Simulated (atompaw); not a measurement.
**Pseudopotential generation for Ba: PAW (atompaw), PBE, scalar-relativistic.**

- Element: Ba (Z = 56)
- Generator: atompaw 4.2.0.5
- Type: PAW
- Functional: PBE
- Relativity: scalar-relativistic
- Frozen core: [Kr] 4d10 5s2
- Valence charge: 8
- Reference configuration: 5p6 5d1 6s1 6p0
- Partial waves: 6s (bound): rc 3.00 bohr; 6s channel at 0.75 Ry: rc 3.00 bohr; 5p (bound): rc 2.95 bohr; 6p (bound, empty): rc 3.00 bohr; 5d (bound): rc 3.00 bohr; 5d channel at 2.1 Ry: rc 3.00 bohr
- Local potential: troulliermartins scheme with l = 3 at 0 Ry, radius 2.40 bohr
- Core correction: smooth core density matched at 2.00 bohr
- Augmentation charge: besselshape compensation charge, radius 2.45 bohr; PAW radius 3.00 bohr; waves and projectors: custom polynom vanderbiltortho

All-electron outer shells of the reference configuration (PBE, scalar-relativistic, ld1.x):

```
shell  level (eV)  outermost node (bohr)  outermost maximum (bohr)
   4d      -88.39                   0.32                      0.70
   5s      -32.42                   0.80                      1.47
   5p      -17.58                   0.86                      1.67
   6s       -2.79                   1.98                      4.26
   5d       -1.35                   1.00                      2.58
   6p       -1.01                   2.39                      5.75
```

(1) Does this generation succeed?

Answers

(1) No. atompaw 4.2.0.5 stopped with "atompaw: The overlap operator has at least one negative eigenvalue!": the overlap operator built from these waves and projectors is not positive definite.

Time and hardware: the atompaw run behind this lasted 5.2 s of wall time on one thread (processor not recorded).
